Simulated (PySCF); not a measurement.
An equivalent PySCF input for Rn+ (radon, charge +1), [Xe] 4f14 5d10 6s2 6p5, 2P determinant, with a scalar-relativistic core potential:

```python
from pyscf import gto, scf, dft, mp, cc
import basis_set_exchange as bse
txt = bse.get_basis("cc-pVTZ-PP", elements=["Rn"], fmt="nwchem", header=False)
cut = txt.index("\nECP")
mol = gto.M(atom="Rn 0 0 0", charge=1, spin=1, symmetry="D2h",
            basis=gto.basis.parse(txt[:cut]),
            ecp={"Rn": gto.basis.parse_ecp(txt[cut:])})
mf = dft.UKS(mol, xc="MN15")
mf.irrep_nelec = {'Ag': (4, 4), 'B1g': (1, 1), 'B2g': (1, 1), 'B3g': (1, 1), 'B1u': (2, 2), 'B2u': (2, 2), 'B3u': (2, 1)}
mf.kernel()
```

It reaches the same state as the run whose output follows, with an energy that differs only through the grid. The run itself started from symmetry-adapted Hartree-Fock orbitals and held the occupation by maximum overlap, on a logarithmic radial grid, so the iterations belong to that start.

```
SCF conv_tol = 1e-09
number electrons alpha = 13  beta = 12
XC functionals = MN15
    H. S. Yu, X. He, S. L. Li, and D. G. Truhlar.,  Chem. Sci. 7, 5032-5051 (2016)
    H. S. Yu, X. He, S. L. Li, and D. G. Truhlar.,  Chem. Sci. 7, 5032-5051 (2016)
cycle= 1 E= -287.669391013613  delta_E= -0.0216  |g|= 0.0549  |ddm|= 0.708
cycle= 2 E= -287.669869027385  delta_E= -0.000478  |g|= 0.0256  |ddm|= 0.132
cycle= 3 E= -287.670018924766  delta_E= -0.00015  |g|= 0.00291  |ddm|= 0.0419
cycle= 4 E= -287.670022058421  delta_E= -3.13e-06  |g|= 0.000366  |ddm|= 0.00714
cycle= 5 E= -287.670022144889  delta_E= -8.65e-08  |g|= 2.28e-05  |ddm|= 0.000775
cycle= 6 E= -287.670022145394  delta_E= -5.04e-10  |g|= 5.79e-07  |ddm|= 9.87e-05
converged SCF energy = -287.670022145394  <S^2> = 0.75275521  2S+1 = 2.0027533
```

Energies and moments cover only the electrons outside the core potential. Spin-orbit coupling, absent here, splits the open shell strongly.

Cost: the PySCF run behind this took 1.7 s (wall time) on one thread of Arm Neoverse V1. The host was shared, so the time is rough. Work shared with other runs, such as the integrals, isn't counted.
